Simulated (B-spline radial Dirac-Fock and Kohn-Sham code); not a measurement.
# Magnetic form factor of the 4f shell of Bk⁴²⁺

System: berkelium as Bk⁴²⁺, configuration [Kr] 4d10 4f9.

These are calculated numbers from a radial atomic solver; the model is Dirac-Fock orbitals of the configuration average with a finite nucleus. ⟨j_K⟩ is the integral of the 4f radial density with the spherical Bessel function j_K(4πsr), s = sin θ/λ.

Hund's rules give S = 5/2, L = 5, J = 15/2 for 4f9, so g = 1.333, and the dipole approximation is F = ⟨j0⟩ + C₂⟨j2⟩ with C₂ = (2 − g)/g = 0.500.

```tsv
s (Å⁻¹)	⟨j0⟩	⟨j2⟩	⟨j4⟩	⟨j6⟩	F (dipole)
0	1.0000	0.0000	0.0000	0.0000	1.0000
0.08	0.9954	0.0018	0.0000	0.0000	0.9963
0.1	0.9928	0.0029	0.0000	0.0000	0.9942
0.12	0.9896	0.0041	0.0000	0.0000	0.9917
0.14	0.9859	0.0056	0.0000	0.0000	0.9887
0.17	0.9793	0.0082	0.0000	0.0000	0.9834
0.2	0.9715	0.0113	0.0001	0.0000	0.9772
0.24	0.9592	0.0162	0.0001	0.0000	0.9673
0.29	0.9410	0.0233	0.0002	0.0000	0.9526
0.36	0.9104	0.0351	0.0005	0.0000	0.9280
0.43	0.8746	0.0488	0.0010	0.0000	0.8990
0.52	0.8219	0.0684	0.0021	0.0000	0.8561
0.63	0.7493	0.0944	0.0042	0.0001	0.7965
0.76	0.6561	0.1259	0.0082	0.0003	0.7190
0.91	0.5445	0.1603	0.0151	0.0009	0.6246
1.1	0.4071	0.1961	0.0273	0.0024	0.5051
1.33	0.2602	0.2229	0.0462	0.0058	0.3717
1.6	0.1274	0.2293	0.0706	0.0128	0.2420
```

Radial moments of the shell: ⟨r²⟩ = 0.09807, ⟨r⁴⟩ = 0.01550, ⟨r⁶⟩ = 0.003616 in powers of bohr.
